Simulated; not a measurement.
Sn II, configuration [Kr] 4d10 5s2 5p1.

Method: scalar-relativistic Kohn-Sham, B86b exchange with PBE correlation, spin-unpolarised, spherical densities, point nucleus; computed with a radial shooting solver on a logarithmic mesh with Libxc functionals.

Energy parts (hartree):
total: -6177.65855
kinetic: 6450.12964
electron-nucleus: -14923.85158
Hartree: 2461.33921
exchange-correlation: -165.27582

Orbitals (lengths in bohr, moments of r in powers of bohr; r(90%) holds 90 % of the orbital's charge):
orbital  occ.  eigenvalue (hartree)  r(90%)
1s          2             -1066.680  0.0522
2s          2             -161.2788   0.194
2p          6             -144.8056   0.178
3s          2             -31.36190   0.499
3p          6             -25.97892   0.507
3d         10             -17.69402   0.496
4s          2              -5.21709    1.18
4p          6              -3.59129    1.30
4d         10              -1.24308    1.71
5s          2              -0.65573    3.39
5p          1              -0.37784    4.33

The highest occupied level is 5p at -10.282 eV. For comparison, the ionisation energy in NIST's Atomic Spectra Database is 14.633 eV (measured). In exact Kohn-Sham theory the highest level is minus the ionisation energy, but local and semilocal functionals leave it too shallow, through self-interaction and a potential that decays too fast; potentials with the right tail come closer.

Run on one thread of a shared host, so times are rough (Arm Neoverse N1): 0.17 s of CPU time, 0.17 s wall, 13 iterations on 2648 mesh points.

Beside tabulated values, note that spin-unpolarised runs miss the spin-polarisation part of the exchange energy of open shells.
